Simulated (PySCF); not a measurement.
Input for PySCF:
```python
from pyscf import gto, scf, dft, solvent

mol = gto.M(
    atom='''
C     2.359923    0.006297   -0.302296
N     1.047278    0.391324   -0.771471
Si   -0.415975   -0.007127    0.044202
O    -0.249848    0.328059    1.633025
O    -1.637300    0.906949   -0.513175
O    -0.833048   -1.562791   -0.215314
H     2.589805   -1.048315   -0.493424
H     2.412878    0.180027    0.770720
H     3.118894    0.621212   -0.788976
H     1.002658    0.360063   -1.778676
H     0.340559   -0.205548    2.155112
H    -1.614243    1.838742   -0.318292
H    -1.755821   -1.801188   -0.187505
''',
    basis='6-31g',
    charge=0,
    spin=0,
    verbose=4,
)

mf = dft.RKS(mol)
mf.xc = 'm062x'
mf = mf.PCM()
mf.with_solvent.method = 'IEF-PCM'
mf.with_solvent.eps = 46.826
mf.kernel()
```

Question: What number of basis functions does PySCF with M062X/6-31G, IEF-PCM(dimethylsulfoxide) give?

Answer: 72

Question: What dipole moment does M062X/6-31G, IEF-PCM(dimethylsulfoxide) give?

Answer: 1.74 D

Question: Estimate the HOMO-LUMO gap that M062X/6-31G, IEF-PCM(dimethylsulfoxide) returns for this input.

Answer: 10.27 eV

Question: What is the computed nuclear repulsion energy (M062X/6-31G, IEF-PCM(dimethylsulfoxide))?

Answer: 346.1045 Eh
